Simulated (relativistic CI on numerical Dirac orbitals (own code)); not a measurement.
**Line list: Forbidden lines, Rf⁹⁰⁺**

Computed by Dirac-Coulomb-Breit CI, orbitals from a KLI potential per configuration, a model potential for QED, unscaled Slater integrals (own radial code, finite nucleus).

CI space (outside the closed core [Ne]): 3s²3p², 3s²3p3d, 3s3p³, 3s²3d², 3p⁴, 3s3p²3d, 3p²3d², 3s3p3d², 3p³3d, 3s²3d4s, 3s²3d4p, 3s²3p4s, 3s²3p4p, 3s3p3d4s, 3p³4s, 3s²3p4d. Levels of other configurations are missing.

```csv
λ vac (nm),Lower,Upper,Type,A (s⁻¹),log gf
0.40590,3s²3p² ³P0 [1],3s3p²3d ³D2 [13],E2,4.79e+10,-3.23
0.46273,3s3p²3d ³D2 [9],3p²3d² ³P0 [81],E2,3.95e+10,-3.90
0.46794,3s3p²3d ³D1 [8],3p²3d² ³F2 [78],E2,1.18e+10,-3.71
0.47017,3s3p²3d ³D2 [9],3p²3d² ³F2 [78],E2,2.54e+10,-3.38
0.47145,3s²3p² ³P0 [1],3s3p²3d ³D2 [9],E2,1.31e+10,-3.66
0.47310,3s²3p3d ³F°2 [6],3s3p3d² ³G°3 [50],E2,1.78e+10,-3.38
0.47562,3s²3p² ¹D2 [3],3s3p²3d ³G4 [30],E2,1.05e+10,-3.49
0.61167,3s²3p² ³P1 [2],3s²3p² ¹S0 [15],M1,6.65e+10,-3.43
0.61549,3s²3p² ¹D2 [3],3s²3p² ¹S0 [15],E2,1.06e+10,-4.22
0.62133,3s²3p² ³P1 [2],3s²3p² ³P2 [14],M1,3.21e+10,-3.03
0.62528,3s²3p² ¹D2 [3],3s²3p² ³P2 [14],E2,6.96e+09,-3.69
0.62528,3s²3p² ¹D2 [3],3s²3p² ³P2 [14],M1,3.20e+10,-3.03
0.62590,3s²3p² ³P0 [1],3s²3p² ¹D2 [3],E2,3.95e+09,-3.94
0.62991,3s²3p² ³P0 [1],3s²3p² ³P1 [2],M1,4.20e+10,-3.12
0.63258,3s²3p3d ³P°2 [10],3s²3p3d ³F°4 [41],E2,2.94e+09,-3.80
0.63398,3s²3p3d ³F°3 [11],3s²3p3d ³F°4 [41],E2,1.59e+09,-4.06
0.63398,3s²3p3d ³F°3 [11],3s²3p3d ³F°4 [41],M1,3.20e+10,-2.76
0.63912,3s3p²3d ³D3 [12],3s3p²3d ³G5 [56],E2,3.67e+09,-3.61
0.64233,3s3p²3d ³D1 [8],3s3p²3d ⁵D0 [27],M1,3.45e+10,-3.67
0.65105,3s3p²3d ³D3 [12],3s3p²3d ⁵D4 [52],M1,3.34e+10,-2.72
```

Terms are leading LS components. Brackets give the number of a level in order of energy, since labels repeat. The list gives strong lines, with weight on those to low levels, among the lowest 200 of 434 levels, so that lines to higher ones, which can be the strongest, are missing. Levels whose partners in the same complex of configurations lie outside the list can be far off, and so can their lines. Rates are taken at the computed energies, electric ones in the length gauge.

At this charge energies of transitions that change n are usually good to better than 1 %, and those within a shell (Δn = 0) to a few per cent.

LS names give the leading component of a level, which can be under half, so a name can repeat, a term be missing and a line seem to break the LS rules.

Time and hardware: the run behind this took 1.2 s of wall time on one thread (processor not recorded).
